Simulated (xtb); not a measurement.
C₃H₃ (SMILES C1=C[CH-]1), charge -1, singlet, from a rough starting geometry.

The xtb input:
```
$ xtb mol.xyz --gfn 2 --chrg -1 --opt vtight --json

# file mol.xyz
6

C      0.19006074    -0.02383483     0.95513309
C      0.15082265    -0.67220770    -0.36604206
C      0.07732581     0.65971791    -0.32868481
H     -0.72633405    -0.01997763     1.58522882
H      0.15236036    -1.65398423    -0.88965394
H      0.12202530     1.62344819    -0.90810031
```

### Question
What does this run give for the HOMO-LUMO gap, total energy at the end of the optimisation?

### Answer

```yaml
HOMO-LUMO gap: 2.58 eV
total_energy_at_the_end_of_the_optimisation: -7.9068 Eh
```
